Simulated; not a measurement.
CH3FO2Si, singlet: a pair in one relaxed arrangement.

The input file, in.yaml:

```yaml
crystal:
  periodic: [false, false, false]
  atoms:
    - {symbol: O, position_ang: [-0.582397, -0.667586, -1.874881]}
    - {symbol: C, position_ang: [0.062622, 0.155405, -2.373036]}
    - {symbol: O, position_ang: [0.701565, 0.971219, -2.883601]}
    - {symbol: Si, position_ang: [-0.058958, -0.120816, 1.453131]}
    - {symbol: F, position_ang: [0.684653, 0.839825, 0.403884]}
    - {symbol: H, position_ang: [0.384588, -1.511327, 1.205371]}
    - {symbol: H, position_ang: [-1.519555, 0.016057, 1.254205]}
    - {symbol: H, position_ang: [0.327379, 0.317322, 2.815028]}
basis:
  gaussian: {orbitals: "def2-TZVPPD.json"}
hamiltonian: {xc: {name: BLYP}, dispersion: d4}
```

The basis file named in the input lies beside it (Basis Set Exchange, JSON).

Launched with

```bash
dft run in.yaml --threads 4 --pin off --events-out ev --progress --plain --max-ram 9574MiB
```

What the program printed:

```
Functional definition: BLYP
  name "BLYP"
  cite "Becke, Phys. Rev. A 38, 3098 (1988) doi:10.1103/PhysRevA.38.3098"
  cite "Lee, Yang & Parr, Phys. Rev. B 37, 785 (1988) doi:10.1103/PhysRevB.37.785"
  parameter beta = 0.0042
  parameter a = 0.04918
  parameter b = 0.132
  parameter c = 0.2533
  parameter d = 0.349
  exchange = b88_x(beta = beta)
  correlation = lyp_c(a = a, b = b, c = c, d = d)
1221 factors; their error is unknown
mean field evaluation 1: about -15771.9209 eV, gradient 7.1e1 eV
mean field evaluation 2: about -15752.4301 eV, gradient 1.3e2 eV
mean field evaluation 4: about -15779.4042 eV, gradient 5.8e0 eV
mean field evaluation 8: about -15779.4593 eV, gradient 4.1e-2 eV
mean field evaluation 16: about -15779.4438 eV, gradient 2.8e-5 eV
mean field -15779.44377501 eV, -579.8838630404 hartree, gradient 2.8e-5 eV, S^2 0.000000; 0 other end points of the search recorded, 0 dependent functions left out
reference -15779.44418793 eV, -579.8838782151 hartree; 24, 24 occupied and 232, 232 virtual orbitals, 1221 factors
Total energy: -15779.70191780 eV, -579.8933496129 hartree
```

The lines “mean field evaluation” count trial sets of orbitals through the whole run, from several starts and some on an approximate energy, so they need not fall steadily or lie above the final value.

The run took about 0.8 s on 4 CPU threads of an AMD EPYC 9R45 (shared host).
